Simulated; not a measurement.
The gradient vanishes at this geometry of W(O)2F (point group Cs).

```xyz
4

W      0.0921     0.0003    -0.0548
O      1.6958    -0.2931    -0.5340
O     -0.6140    -0.7586     1.5736
F     -1.1740     1.0514    -0.9850
```
Charge 0, spin multiplicity 4.

### Question
Is this stationary point a minimum or a saddle point for r2SCAN/def2-TZVP with def2 ECPs, unrestricted as run? Give the evidence from the Hessian.

### Answer
Minimum. Harmonic wavenumbers (cm⁻¹): 123, 150, 160, 578, 659, 1016. At this level the state lies 72.8 kcal/mol above the end found at multiplicity 2. At this point <S²> = 3.77. Spin–orbit coupling is left out, which matters for heavy atoms.
